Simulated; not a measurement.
Breaking the Pb1–H2 bond in ClHPb (SMILES [Cl][PbH]) (multiplicity 1 held, fragments rigid). Energies count from the point at 1.863 Å.
Geometry at that point (charge 0, multiplicity 1):
```xyz
3

Pb    -0.2182    -0.2125     0.2936
H     -1.3777    -0.8869    -0.9989
Cl     1.1333     1.0773    -1.3574
```

R- and RO- levels are restricted; in cc, def2 and unpolarised 6-31G sets they are followed outwards from rest. U- levels take the lowest unrestricted solution at each point, which mixes spins at long bonds. Active spaces are followed from a long bond inwards. Levels need not reach the same state.

Cores are frozen in the correlated methods. Filled d and f shells under p-block atoms count as core.

Codes used: the program. Values without a source in brackets are computed. In def2 rows elements past Kr take small-core potentials, without spin–orbit coupling.

```json
[
 {"level": "U-SCS-MP2/def2-SVP", "energy at R = 5.961 Å (kJ/mol)": "223.7"},
 {"level": "R-CCSD(T)/def2-SVP", "energy at R = 5.961 Å (kJ/mol)": "184.7"},
 {"level": "U-CCSD(T)/def2-SVP", "energy at R = 5.961 Å (kJ/mol)": "230.2"},
 {"level": "R-CCSDT/def2-SVP", "energy at R = 5.961 Å (kJ/mol)": "233.1"},
 {"level": "R-CCSDT(Q)/def2-SVP", "energy at R = 5.961 Å (kJ/mol)": "231.8"},
 {"level": "CASSCF(2,2)/def2-SVP", "energy at R = 5.961 Å (kJ/mol)": "[?]"},
 {"level": "SC-NEVPT2 on CASSCF(2,2)/def2-SVP", "energy at R = 5.961 Å (kJ/mol)": "222.1"},
 {"level": "FIC-NEVPT4(SD) on CASSCF(2,2)/def2-SVP", "energy at R = 5.961 Å (kJ/mol)": "229.5"},
 {"level": "FIC-MRCISD+Q on CASSCF(2,2)/def2-SVP", "energy at R = 5.961 Å (kJ/mol)": "232.0"}
]
```

The R-CCSD(T) value of 184.7 kJ/mol, far below R-CCSDT(Q) (231.8) and FIC-MRCISD+Q (232.0), is a failure of the method and not the bond's true energy: on a closed-shell reference the perturbative triples overshoot at long bonds and make the curve turn over.

### Question
What belongs in the gaps?

### Answer

- CASSCF(2,2)/def2-SVP, energy at R = 5.961 Å (kJ/mol): 212.4

Doubts at one or more of the structures used: a spin-contaminated determinant (U-SCS-MP2/def2-SVP, U-CCSD(T)/def2-SVP); other coupled-cluster roots lie near (R-CCSD(T)/def2-SVP, R-CCSDT/def2-SVP, R-CCSDT(Q)/def2-SVP); T1 above 0.05 (R-CCSD(T)/def2-SVP, R-CCSDT/def2-SVP, R-CCSDT(Q)/def2-SVP); a restricted determinant that unrestricted orbitals would lower (R-CCSD(T)/def2-SVP, R-CCSDT/def2-SVP, R-CCSDT(Q)/def2-SVP).
